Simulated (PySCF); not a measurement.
PySCF job for C₂H₆F₂OSi, SMILES COC(F)(F)[SiH3], PBE/def2-TZVP. Geometry optimised at B3LYP-D3(BJ)/def2-SVP. This is a generated structure with no PubChem entry under its InChIKey; it may be hypothetical. Other conformers were not sampled.

```python
import numpy as np
from pyscf import gto, scf, dft, lo
from pyscf.data import radii
from pyscf.prop.polarizability import rks as pol

mol = gto.M(
    atom='''
    C     2.28455526   -0.25469002    0.29875598
    O     1.06601345   -0.34803644   -0.44693982
    C    -0.06045667    0.07707090    0.17077871
    F     0.06564040    1.39293931    0.55996056
    F    -0.25965941   -0.61263848    1.34696302
    Si   -1.57794616   -0.13596571   -0.99946741
    H     2.23133385   -0.86783753    1.21096822
    H     3.07539087   -0.63570560   -0.35844367
    H     2.49709820    0.79058320    0.56916173
    H    -2.78316546    0.34536229   -0.27430593
    H    -1.71139314   -1.57738005   -1.33643113
    H    -1.34454635    0.67579664   -2.22240731
    ''',
    basis='def2-TZVP',
    charge=0,
    spin=0,
    max_memory=1600,
    verbose=4,
)
mf = dft.RKS(mol, xc='pbe').density_fit(auxbasis='def2-universal-jkfit')
mf.grids.level = 3
mf.conv_tol = 1e-10
mf.max_cycle = 100
mf.kernel()
mf.analyze()

dm = mf.make_rdm1()
dma, dmb = (dm[0], dm[1]) if dm.ndim == 3 else (dm / 2, dm / 2)
S, Zs, sl = mol.intor('int1e_ovlp'), mol.atom_charges(), mol.aoslice_by_atom()[:, 2:]
def atom_sum(d, blocks=sl):
    return np.array([d[p0:p1].sum() for p0, p1 in blocks])
pop = {'Mulliken': (atom_sum(np.diag(dma @ S)), atom_sum(np.diag(dmb @ S)))}
for name, c in (('lowdin', lo.orth_ao(mol, 'lowdin', pre_orth_ao=None)), ('meta_lowdin', lo.orth_ao(mol, 'meta_lowdin'))):
    c = S @ c
    pop[name] = (atom_sum(np.diag(c.T @ dma @ c)), atom_sum(np.diag(c.T @ dmb @ c)))
orbo = mf.mo_coeff[:, mf.mo_occ > 0]
c = S @ lo.vec_lowdin(lo.iao.iao(mol, orbo), S)
ref = lo.iao.reference_mol(mol).aoslice_by_atom()[:, 2:]
pop['IAO'] = (atom_sum(np.diag(c.T @ dma @ c), ref), atom_sum(np.diag(c.T @ dmb @ c), ref))
for name, (a, b) in pop.items():
    print(name, 'charges', (Zs - a - b).round(4), 'spin', (a - b).round(4))
PS, RS = (dma + dmb) @ S, (dma - dmb) @ S
mayer = np.array([[(PS[a:b, c:d] * PS[c:d, a:b].T + RS[a:b, c:d] * RS[c:d, a:b].T).sum() for c, d in sl] for a, b in sl])
c = S @ lo.orth_ao(mol, 'lowdin', pre_orth_ao=None)
wa, wb = c.T @ dma @ c, c.T @ dmb @ c
wiberg = np.array([[2 * (wa[a:b, e:f]**2 + wb[a:b, e:f]**2).sum() for e, f in sl] for a, b in sl])
for i in range(mol.natm):
    for j in range(i):
        if max(mayer[i, j], wiberg[i, j]) > 0.1:
            print(f'bond order {mol.atom_symbol(j)}{j + 1}-{mol.atom_symbol(i)}{i + 1}: Mayer {mayer[i, j]:.3f}, Wiberg (Lowdin) {wiberg[i, j]:.3f}')
# multipoles about the centre of nuclear charge
Zn = np.array([gto.charge(mol.atom_pure_symbol(i)) for i in range(mol.natm)])
O = Zn @ mol.atom_coords() / Zn.sum()
R = mol.atom_coords() - O
with mol.with_common_orig(O):
    r, rr = mol.intor('int1e_r'), mol.intor('int1e_rr').reshape(3, 3, mol.nao, mol.nao)
dip = (Zs @ R - np.einsum('xij,ij->x', r, dma + dmb)) * 2.541746473
q2 = np.einsum('a,ax,ay->xy', Zs, R, R) - np.einsum('xyij,ij->xy', rr, dma + dmb)
quad = (1.5 * q2 - 0.5 * np.trace(q2) * np.eye(3)) * 1.3450342
print('dipole / D', dip.round(4), 'traceless quadrupole (Buckingham) / D A', quad.round(4))
# charges fitted to the electrostatic potential on shells of 1.4 to 2.0 van der Waals radii
rv = radii.VDW[Zn]
leb = dft.LebedevGrid.MakeAngularGrid(50)[:, :3]
pts = np.vstack([p for s in (1.4, 1.6, 1.8, 2.0) for i in range(mol.natm) for p in [mol.atom_coord(i) + s * rv[i] * leb]
                 for p in [p[(np.linalg.norm(p[:, None] - mol.atom_coords(), axis=2) >= s * rv - 1e-6).all(1)]]])
A = 1 / np.linalg.norm(pts[:, None] - mol.atom_coords(), axis=2)
V = A @ Zs - np.hstack([np.einsum('gij,ij->g', mol.intor('int1e_grids', grids=p), dma + dmb) for p in np.array_split(pts, 40)])
n = mol.natm
esp = np.linalg.solve(np.block([[A.T @ A, np.ones((n, 1))], [np.ones((1, n)), np.zeros((1, 1))]]), np.r_[A.T @ V, mol.charge])[:n]
print('ESP charges', esp.round(4))
p = pol.Polarizability(mf)
p.max_cycle_cphf = 60
try:
    alpha = p.polarizability()
except RuntimeError as err:
    print('polarisability failed:', err)
```

Program output:

```
[...]
MO #185 energy= 5.27179298323377   occ= 0
MO #186 energy= 5.56349085054642   occ= 0
MO #187 energy= 5.66129115081229   occ= 0
MO #188 energy= 5.74164410082518   occ= 0
MO #189 energy= 5.96022084981304   occ= 0
MO #190 energy= 5.98575862140308   occ= 0
MO #191 energy= 6.02696305776108   occ= 0
MO #192 energy= 6.072220635136     occ= 0
MO #193 energy= 6.31982665797337   occ= 0
MO #194 energy= 6.49187510455844   occ= 0
MO #195 energy= 6.51794661551637   occ= 0
MO #196 energy= 6.62162156049385   occ= 0
MO #197 energy= 6.71961179522798   occ= 0
MO #198 energy= 6.72422339817388   occ= 0
MO #199 energy= 6.725383422888     occ= 0
MO #200 energy= 6.73602319654922   occ= 0
MO #201 energy= 6.76178445807581   occ= 0
MO #202 energy= 6.80369968807711   occ= 0
MO #203 energy= 6.82360407725715   occ= 0
MO #204 energy= 6.85904407659307   occ= 0
MO #205 energy= 6.92577313658104   occ= 0
MO #206 energy= 7.00773117531828   occ= 0
MO #207 energy= 7.080372521846     occ= 0
MO #208 energy= 7.09018393607894   occ= 0
MO #209 energy= 7.15608969423491   occ= 0
MO #210 energy= 7.23542246733722   occ= 0
MO #211 energy= 7.2469793715161    occ= 0
MO #212 energy= 7.33787274409379   occ= 0
MO #213 energy= 8.13890707473909   occ= 0
MO #214 energy= 8.20771228270428   occ= 0
MO #215 energy= 8.22811324779836   occ= 0
MO #216 energy= 8.30634984111762   occ= 0
MO #217 energy= 8.52293821803556   occ= 0
MO #218 energy= 8.64828430596266   occ= 0
MO #219 energy= 8.68737525886871   occ= 0
MO #220 energy= 8.78811702712691   occ= 0
MO #221 energy= 8.82195107219557   occ= 0
MO #222 energy= 8.86670008903921   occ= 0
MO #223 energy= 10.9127704497904   occ= 0
MO #224 energy= 21.9893570349897   occ= 0
MO #225 energy= 22.3271997860755   occ= 0
MO #226 energy= 43.6254695097873   occ= 0
MO #227 energy= 56.6717189103973   occ= 0
MO #228 energy= 56.7759301951756   occ= 0
 ** Mulliken pop on meta-lowdin orthogonal AOs  **
 ** Mulliken pop  **
pop of  0 C 1s            1.99985
pop of  0 C 2s            1.03209
pop of  0 C 3s            0.00383
pop of  0 C 4s            0.00117
pop of  0 C 5s            0.00007
pop of  0 C 2px           0.87337
pop of  0 C 2py           1.15689
pop of  0 C 2pz           1.06091
pop of  0 C 3px           0.00579
pop of  0 C 3py           0.00347
pop of  0 C 3pz           0.00515
pop of  0 C 4px           0.00051
pop of  0 C 4py           0.00040
pop of  0 C 4pz           0.00042
pop of  0 C 3dxy          0.00211
pop of  0 C 3dyz          0.00145
pop of  0 C 3dz^2         0.00129
pop of  0 C 3dxz          0.00209
pop of  0 C 3dx2-y2       0.00197
pop of  0 C 4dxy          0.00017
pop of  0 C 4dyz          0.00011
pop of  0 C 4dz^2         0.00015
pop of  0 C 4dxz          0.00034
pop of  0 C 4dx2-y2       0.00014
pop of  0 C 4f-3          0.00022
pop of  0 C 4f-2          0.00019
pop of  0 C 4f-1          0.00058
pop of  0 C 4f+0          0.00009
pop of  0 C 4f+1          0.00004
pop of  0 C 4f+2          0.00090
pop of  0 C 4f+3          0.00021
pop of  1 O 1s            1.99993
pop of  1 O 2s            1.60450
pop of  1 O 3s            0.00553
pop of  1 O 4s            0.00069
pop of  1 O 5s            0.00006
pop of  1 O 2px           1.23822
pop of  1 O 2py           1.79884
pop of  1 O 2pz           1.66351
pop of  1 O 3px           0.00462
pop of  1 O 3py           0.00479
pop of  1 O 3pz           0.00404
pop of  1 O 4px           0.00031
pop of  1 O 4py           0.00025
pop of  1 O 4pz           0.00028
pop of  1 O 3dxy          0.00097
pop of  1 O 3dyz          0.00238
pop of  1 O 3dz^2         0.00189
pop of  1 O 3dxz          0.00303
pop of  1 O 3dx2-y2       0.00178
pop of  1 O 4dxy          0.00011
pop of  1 O 4dyz          0.00020
pop of  1 O 4dz^2         0.00012
pop of  1 O 4dxz          0.00013
pop of  1 O 4dx2-y2       0.00019
pop of  1 O 4f-3          0.00028
pop of  1 O 4f-2          0.00007
pop of  1 O 4f-1          0.00003
pop of  1 O 4f+0          0.00011
pop of  1 O 4f+1          0.00004
pop of  1 O 4f+2          0.00033
pop of  1 O 4f+3          0.00024
pop of  2 C 1s            1.99987
pop of  2 C 2s            0.96409
pop of  2 C 3s            0.00692
pop of  2 C 4s            0.00178
pop of  2 C 5s            0.00026
pop of  2 C 2px           0.99288
pop of  2 C 2py           0.69190
pop of  2 C 2pz           0.81249
pop of  2 C 3px           0.00591
pop of  2 C 3py           0.01142
pop of  2 C 3pz           0.01046
pop of  2 C 4px           0.00118
pop of  2 C 4py           0.00079
pop of  2 C 4pz           0.00127
pop of  2 C 3dxy          0.00531
pop of  2 C 3dyz          0.00461
pop of  2 C 3dz^2         0.00394
pop of  2 C 3dxz          0.00669
pop of  2 C 3dx2-y2       0.00484
pop of  2 C 4dxy          0.00018
pop of  2 C 4dyz          0.00035
pop of  2 C 4dz^2         0.00034
pop of  2 C 4dxz          0.00060
pop of  2 C 4dx2-y2       0.00044
pop of  2 C 4f-3          0.00036
pop of  2 C 4f-2          0.00024
pop of  2 C 4f-1          0.00032
pop of  2 C 4f+0          0.00028
pop of  2 C 4f+1          0.00024
pop of  2 C 4f+2          0.00092
pop of  2 C 4f+3          0.00026
pop of  3 F 1s            1.99995
pop of  3 F 2s            1.85505
pop of  3 F 3s            0.00473
pop of  3 F 4s            0.00063
pop of  3 F 5s            0.00005
pop of  3 F 2px           1.93723
pop of  3 F 2py           1.57784
pop of  3 F 2pz           1.90070
pop of  3 F 3px           0.00331
pop of  3 F 3py           0.00151
pop of  3 F 3pz           0.00279
pop of  3 F 4px           0.00012
pop of  3 F 4py           0.00029
pop of  3 F 4pz           0.00013
pop of  3 F 3dxy          0.00121
pop of  3 F 3dyz          0.00174
pop of  3 F 3dz^2         0.00096
pop of  3 F 3dxz          0.00020
pop of  3 F 3dx2-y2       0.00241
pop of  3 F 4dxy          0.00015
pop of  3 F 4dyz          0.00021
pop of  3 F 4dz^2         0.00012
pop of  3 F 4dxz          0.00004
pop of  3 F 4dx2-y2       0.00027
pop of  3 F 4f-3          0.00009
pop of  3 F 4f-2          0.00002
pop of  3 F 4f-1          0.00006
pop of  3 F 4f+0          0.00004
pop of  3 F 4f+1          0.00000
pop of  3 F 4f+2          0.00007
pop of  3 F 4f+3          0.00005
pop of  4 F 1s            1.99995
pop of  4 F 2s            1.85503
pop of  4 F 3s            0.00473
pop of  4 F 4s            0.00063
pop of  4 F 5s            0.00005
pop of  4 F 2px           1.93589
pop of  4 F 2py           1.83625
pop of  4 F 2pz           1.64362
pop of  4 F 3px           0.00345
pop of  4 F 3py           0.00255
pop of  4 F 3pz           0.00161
pop of  4 F 4px           0.00013
pop of  4 F 4py           0.00016
pop of  4 F 4pz           0.00025
pop of  4 F 3dxy          0.00041
pop of  4 F 3dyz          0.00251
pop of  4 F 3dz^2         0.00207
pop of  4 F 3dxz          0.00111
pop of  4 F 3dx2-y2       0.00043
pop of  4 F 4dxy          0.00006
pop of  4 F 4dyz          0.00030
pop of  4 F 4dz^2         0.00024
pop of  4 F 4dxz          0.00013
pop of  4 F 4dx2-y2       0.00005
pop of  4 F 4f-3          0.00001
pop of  4 F 4f-2          0.00004
pop of  4 F 4f-1          0.00013
pop of  4 F 4f+0          0.00006
pop of  4 F 4f+1          0.00004
pop of  4 F 4f+2          0.00005
pop of  4 F 4f+3          0.00001
pop of  5 Si 1s           1.99998
pop of  5 Si 2s           1.99954
pop of  5 Si 3s           1.10448
pop of  5 Si 4s           0.00495
pop of  5 Si 5s           0.00027
pop of  5 Si 2px          1.99978
pop of  5 Si 2py          1.99978
pop of  5 Si 2pz          1.99978
pop of  5 Si 3px          0.74999
pop of  5 Si 3py          0.85809
pop of  5 Si 3pz          0.79573
pop of  5 Si 4px          0.01077
pop of  5 Si 4py          0.01094
pop of  5 Si 4pz          0.01094
pop of  5 Si 5px          0.00075
pop of  5 Si 5py          0.00039
pop of  5 Si 5pz          0.00064
pop of  5 Si 6px          0.00008
pop of  5 Si 6py          0.00007
pop of  5 Si 6pz          0.00007
pop of  5 Si 3dxy         0.00259
pop of  5 Si 3dyz         0.00513
pop of  5 Si 3dz^2        0.00324
pop of  5 Si 3dxz         0.00622
pop of  5 Si 3dx2-y2      0.00664
pop of  5 Si 4dxy         0.00089
pop of  5 Si 4dyz         0.00159
pop of  5 Si 4dz^2        0.00144
pop of  5 Si 4dxz         0.00163
pop of  5 Si 4dx2-y2      0.00203
pop of  5 Si 4f-3         0.00051
pop of  5 Si 4f-2         0.00026
pop of  5 Si 4f-1         0.00056
pop of  5 Si 4f+0         0.00029
pop of  5 Si 4f+1         0.00027
pop of  5 Si 4f+2         0.00105
pop of  5 Si 4f+3         0.00021
pop of  6 H 1s            0.86817
pop of  6 H 2s            0.00506
pop of  6 H 3s            0.00293
pop of  6 H 2px           0.00022
pop of  6 H 2py           0.00028
pop of  6 H 2pz           0.00054
pop of  7 H 1s            0.85304
pop of  7 H 2s            0.00516
pop of  7 H 3s            0.00282
pop of  7 H 2px           0.00042
pop of  7 H 2py           0.00014
pop of  7 H 2pz           0.00029
pop of  8 H 1s            0.86815
pop of  8 H 2s            0.00507
pop of  8 H 3s            0.00293
pop of  8 H 2px           0.00020
pop of  8 H 2py           0.00073
pop of  8 H 2pz           0.00011
pop of  9 H 1s            1.05723
pop of  9 H 2s            0.00389
pop of  9 H 3s            0.00055
pop of  9 H 2px           0.00225
pop of  9 H 2py           0.00040
pop of  9 H 2pz           0.00091
pop of  10 H 1s           1.05627
pop of  10 H 2s           0.00385
pop of  10 H 3s           0.00056
pop of  10 H 2px          0.00004
pop of  10 H 2py          0.00333
pop of  10 H 2pz          0.00018
pop of  11 H 1s           1.05625
pop of  11 H 2s           0.00385
pop of  11 H 3s           0.00056
pop of  11 H 2px          0.00014
pop of  11 H 2py          0.00108
pop of  11 H 2pz          0.00233
 [note: PySCF takes these on meta-Lowdin orbitals]
 ** Mulliken atomic charges  **
charge of    0C =     -0.15598
charge of    1O =     -0.33748
charge of    2C =      0.46885
charge of    3F =     -0.29197
charge of    4F =     -0.29195
charge of    5Si =      0.41843
charge of    6H =      0.12280
charge of    7H =      0.13813
charge of    8H =      0.12282
charge of    9H =     -0.06522
charge of   10H =     -0.06422
charge of   11H =     -0.06421
Dipole moment(X, Y, Z, Debye):  0.86078, -0.37811, -0.60380
Mulliken charges [-0.2529 -0.2156  0.3059 -0.1726 -0.1726  0.1167  0.1372  0.1387  0.1373
 -0.0069 -0.0076 -0.0076] spin [0. 0. 0. 0. 0. 0. 0. 0. 0. 0. 0. 0.]
lowdin charges [-0.3388  0.2267 -0.7793  0.1535  0.1536  0.309   0.1126  0.1184  0.1127
 -0.0227 -0.0229 -0.0229] spin [0. 0. 0. 0. 0. 0. 0. 0. 0. 0. 0. 0.]
meta_lowdin charges [-0.156  -0.3375  0.4689 -0.292  -0.2919  0.4184  0.1228  0.1381  0.1228
 -0.0652 -0.0642 -0.0642] spin [0. 0. 0. 0. 0. 0. 0. 0. 0. 0. 0. 0.]
IAO charges [-0.2409 -0.3427  0.4447 -0.3014 -0.3013  0.5562  0.1514  0.1686  0.1514
 -0.0962 -0.0949 -0.0949] spin [0. 0. 0. 0. 0. 0. 0. 0. 0. 0. 0. 0.]
bond order C1-O2: Mayer 0.938, Wiberg (Lowdin) 1.416
bond order C1-C3: Mayer 0.034, Wiberg (Lowdin) 0.205
bond order O2-C3: Mayer 1.184, Wiberg (Lowdin) 1.679
bond order C3-F4: Mayer 1.065, Wiberg (Lowdin) 1.674
bond order C3-F5: Mayer 1.064, Wiberg (Lowdin) 1.674
bond order O2-Si6: Mayer 0.025, Wiberg (Lowdin) 0.136
bond order C3-Si6: Mayer 0.929, Wiberg (Lowdin) 1.035
bond order F4-Si6: Mayer 0.032, Wiberg (Lowdin) 0.115
bond order F5-Si6: Mayer 0.032, Wiberg (Lowdin) 0.115
bond order C1-H7: Mayer 0.965, Wiberg (Lowdin) 0.935
bond order C1-H8: Mayer 0.963, Wiberg (Lowdin) 0.935
bond order C1-H9: Mayer 0.965, Wiberg (Lowdin) 0.935
bond order Si6-H10: Mayer 0.945, Wiberg (Lowdin) 0.951
bond order Si6-H11: Mayer 0.942, Wiberg (Lowdin) 0.952
bond order Si6-H12: Mayer 0.942, Wiberg (Lowdin) 0.952
dipole / D [ 0.8608 -0.3781 -0.6038] traceless quadrupole (Buckingham) / D A [[ 7.5103 -0.5279  3.3973]
 [-0.5279 -4.0046 -0.3814]
 [ 3.3973 -0.3814 -3.5058]]
ESP charges [-0.3642 -0.1597  0.2955 -0.1603 -0.1589  0.0549  0.1611  0.1691  0.1609
  0.0044 -0.0009 -0.0019]
Isotropic polarizability 60.0339106756
Polarizability anisotropy 14.9338126757
 [note: both in bohr^3. PySCF takes this anisotropy from the diagonal elements only; the off-diagonal ones are not zero in this frame (xz = 4.81, xy = -0.72), so the rotation-invariant anisotropy is larger]
```

The calculation finished and met its thresholds.

Cost: roughly 90 core-seconds.
